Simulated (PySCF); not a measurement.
PySCF input:

```python
from pyscf import gto, scf, dft

mol = gto.M(
    atom='''
    Cl   -0.00000000   -0.00000000   -2.60541295
    I     0.00000000    0.00000000    0.00000000
    Cl    0.00000000    0.00000000    2.60541295
    ''',
    basis='def2-tzvpd',
    ecp='def2-tzvp',
    charge=-1,
    spin=0,
    verbose=4,
)

mf = dft.RKS(mol, xc='bp86').density_fit(auxbasis='def2-universal-jkfit')
mf.grids.level = 3
mf.conv_tol = 1e-9
mf.max_cycle = 100
mf.max_memory = 1500
mf.kernel()
if not mf.converged:
    mf = mf.newton()
    mf.kernel(mf.make_rdm1())
mf.analyze()
```

Task: Which total energy does the run end on?

Result: -1218.50414 Eh (BP86/def2-TZVPD).
